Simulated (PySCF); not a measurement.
Structure problem from calculated spectra and properties.

Formula: C5H8F3NO.

| Property | Result |
| --- | --- |
| Rotational structure | rotational constants A, B, C: 3.060, 0.619, 0.602 GHz [PBE0-D3(BJ)/def2-SVP] |
| NMR, other nuclei | isotropic shieldings of nuclei other than C and H, by class: 139 (1 N), -77 (1 O), 250 (3 F) ppm [GIAO PBE/pcSseg-1] |
| Valence photoelectron | vertical ionisation energy: 10.06 eV [ΔSCF CAM-B3LYP/def2-SVPD] |
| 13C NMR | chemical shifts (computed TMS as zero) by class: 168.7 (1 C), 134.5 (1 C), 41.9 (1 C), 30.7 (1 C), 9.7 (1 C) ppm [GIAO PBE/pcSseg-1] |
| Polarisability | 74.6 au [CAM-B3LYP/def2-SVPD] |
| UV, strongest line | among the 10 lowest singlet transitions: S4 at 7.49 eV (165 nm, f = 0.108) [TDDFT CAM-B3LYP/def2-SVPD] |

Gas-phase values; electronic properties from PySCF, density fitting. Levels stand in brackets. The structure is a single PBE0-D3(BJ)/def2-SVP conformer in the gas phase; no vibrational or solvent corrections. NMR values are class means; diastereotopic atoms form classes of their own.

Problem. Propose a structure and show how it fits.

Solution. Numbering: `[CH3:1][CH2:2][C:3](=[O:4])[NH:5][CH2:6][C:7]([F:8])([F:9])[F:10]`. Its formula, C5H8F3NO, gives 1 degree of unsaturation: 0 rings and 1 π bond in the structure found. 5 carbons fall into 5 classes; from least to most shielded: amide carbonyl carbon [C3] (168.7 ppm), CF3 carbon [C7] (134.5 ppm), sp3 carbon bound to nitrogen [C6] (41.9 ppm), sp3 carbon next to a carbonyl [C2] (30.7 ppm), methyl carbon [C1] (9.7 ppm). The other shieldings belong to: 139 ppm, amide nitrogen [N5]; -77 ppm, amide oxygen [O4]; 250 ppm, fluorine of a CF3 group [F8/F9/F10]. The first electron is taken from the HOMO, whose largest Löwdin shares are 0.60 on the amide oxygen, 0.12 on the amide nitrogen, 0.10 on the amide carbonyl carbon and 0.09 on the sp3 carbon next to a carbonyl. The optimised geometry has point group C1 and is an asymmetric top. Structure: `C(C(F)(F)F)NC(CC)=O`. Computed isomers that give other values at the same levels: `CCNC(=O)CC(F)(F)F` (rotational constant A: 2.799 GHz; this holds for the one conformer computed); `CNC(=O)[C@H](C)C(F)(F)F` (rotational constant A: 2.053 GHz; this holds for the one conformer computed). The assignments are read from this structure; whether some other isomer fits the data as well wasn't checked.

Shape of the structure used: `[CH3:1][CH2:2][C:3](=[O:4])[NH:5][CH2:6][C:7]([F:8])([F:9])[F:10]`: C1–C2–C3–O4 15°, C2–C3–N5–C6 176°, C3–N5–C6–C7 -108°, N5–C6–C7–F8 -178°.

Wall times with 18 atoms in the input: PBE/pcSseg-1 NMR shielding, 50 s; PBE0-D3(BJ)/def2-SVP geometry optimisation (3 runs), 2 to 24 min each; TDDFT CAM-B3LYP/def2-SVPD, 6.5 min. They ran on one thread of Intel Xeon at 2.5 GHz (where recorded). The times give a sense of scale, and aren't a controlled comparison. Some hosts were shared with other jobs.
